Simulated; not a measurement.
A set of 12 reactions (group exchange), with CCSD(T)/CBS values in kJ/mol:

```
                                                                              reaction      ΔE
                     `C[N](C)[GaH2]` + `C=CS[SiH2]C` → `C[SiH2][S][GaH2]` + `C=CN(C)C`   -71.8
                       `B[CH2][AlH][CH3]` + `F[SiH3]` → `[CH3][AlH][CH2][SiH2]F` + BH₃    24.3
               `[SiH3][N]([SiH3])[GaH2]` + `C=CC` → `C=C[CH2][GaH2]` + `[SiH3]N[SiH3]`    68.4
                                                 `FC#[C][GeH3]` + BH₃ → `BC#CF` + GeH₄   -43.3
  `C[O][In]([O][SiH3])[N](C)C` + `OC(Cl)I` → `C[N](C)[In]([OH])[O][SiH3]` + `COC(Cl)I`   -15.5
                       `C[O][GeH2][CH3]` + `CC(=O)C#N` → `C[O][GeH2][C]#N` + `CC(C)=O`   -32.9
             `FC1(CCl)O[SiH2]1` + `[CH3][SnH3]` → `[CH3][SnH2][CH2]Cl` + `FC1O[SiH2]1`    -2.4
`[CH3][Ge]([F])([F])[Cl]` + `OC(O)(Cl)Cl` → `[CH3][Ge]([OH])([F])[Cl]` + `OC(F)(Cl)Cl`    29.6
                                   `[BH2][SbH][CH3]` + SiH₄ → `[CH3][SbH][SiH3]` + BH₃   -19.8
                                             `BBCBI` + `C[SiH3]` → `BBC[SiH3]` + `CBI`     2.4
                                               `BCCl` + `CC(F)F` → `CC(F)(F)CCl` + BH₃    27.8
                  `[F][Al]([F])[CH]1CC1` + `OC[SeH]` → `[F][Al]([F])[SeH]` + `OCC1CC1`  -126.1
```

Computed with an electronic-structure code on PBE0-D4/def2-TZVP structures; ΔE is electronic, products minus reactants. CCSD(T)/CBS adds triple-zeta CCSD(T) − MP2 to the extrapolated MP2 energy (def2 sets, frozen cores). This one scheme is used for every species. DFT in def2-TZVPP. B3LYP here is the variant with VWN-RPA as its local correlation; programs differ in this. def2 core potentials past Kr. For Ga, Ge, I, In, Sb, Se, Sn outer-core shells are correlated without core-valence functions, which leaves a few kJ/mol of doubt a bond. Scalar relativity is left out up to krypton. Each species was taken in one conformer, which may not be the lowest.

Task: Give the mean, mean absolute and largest difference (level minus CCSD(T)/CBS, kJ/mol) for: PBE-D4, r2SCAN-D4, ωB97X-V, ωB97M-V, B2PLYP, PBE, r2SCAN, PBE0, B3LYP, MP2/def2-TZVPP, CCSD/def2-TZVPP, HF/def2-QZVPP, MP2/def2-QZVPP, SCS-MP2/def2-QZVPP. (Best estimate.)

Result: Computed: 
```json
{"level": "PBE-D4", "mean": "1.6", "mean absolute": "8.7", "largest": "-21.2"}
{"level": "r2SCAN-D4", "mean": "0.1", "mean absolute": "6.7", "largest": "-17.2"}
{"level": "ωB97X-V", "mean": "0.0", "mean absolute": "2.5", "largest": "8.9"}
{"level": "ωB97M-V", "mean": "-0.4", "mean absolute": "3.0", "largest": "-8.3"}
{"level": "B2PLYP", "mean": "1.6", "mean absolute": "3.4", "largest": "7.4"}
{"level": "PBE", "mean": "2.2", "mean absolute": "9.6", "largest": "-22.4"}
{"level": "r2SCAN", "mean": "0.2", "mean absolute": "7.0", "largest": "-17.5"}
{"level": "PBE0", "mean": "0.3", "mean absolute": "6.9", "largest": "-14.2"}
{"level": "B3LYP", "mean": "2.2", "mean absolute": "6.0", "largest": "-14.7"}
{"level": "MP2/def2-TZVPP", "mean": "0.7", "mean absolute": "1.9", "largest": "6.3"}
{"level": "CCSD/def2-TZVPP", "mean": "1.3", "mean absolute": "2.2", "largest": "6.1"}
{"level": "HF/def2-QZVPP", "mean": "-0.4", "mean absolute": "8.3", "largest": "21.6"}
{"level": "MP2/def2-QZVPP", "mean": "-0.1", "mean absolute": "1.7", "largest": "4.0"}
{"level": "SCS-MP2/def2-QZVPP", "mean": "1.0", "mean absolute": "2.0", "largest": "6.5"}
```

The largest T1 diagnostic in the set is 0.015, for `C[O][In]([O][SiH3])[N](C)C` (customary mark 0.02).

CCSD(T)/CBS is a level of theory with its own doubt, and the functionals carry their triple-zeta basis error, so these figures describe this set and don't rank the functionals.

Wall times of runs on species here (4 to 20 atoms): PBE-D4/def2-TZVPP single point (45 runs), 0.6 to 6.5 s each on 2 to 4 threads, plus one NVIDIA H100 GPU for 2 of the runs; r2SCAN-D4/def2-TZVPP single point (45 runs), 0.9 to 28 s each on 2 to 4 threads, plus one NVIDIA H100 GPU for 2 of the runs; B97M-V/def2-TZVPP single point (39 runs), 1.1 to 17 s each on 2 to 4 threads, plus one NVIDIA H100 GPU for 2 of the runs; CCSD(T)/def2-QZVPP single point (6 runs), 4.6 to 33 s each on 2 threads, plus one NVIDIA H100 GPU for 2 of the runs; PBE0-D4/def2-TZVP relaxation (45 runs), 2 to 80 s each on 2 to 4 threads, plus one NVIDIA H100 GPU for 5 of the runs; PBE0-D4/def2-TZVP vibrational analysis (37 runs), 3.5 s to 3.5 min each on 2 to 4 threads, plus one NVIDIA H100 GPU for 3 of the runs. They ran on various AMD EPYC, Arm Neoverse and Intel Xeon processors (where recorded). Some hosts and some GPUs were shared, so the times are rough. The program was a development build.
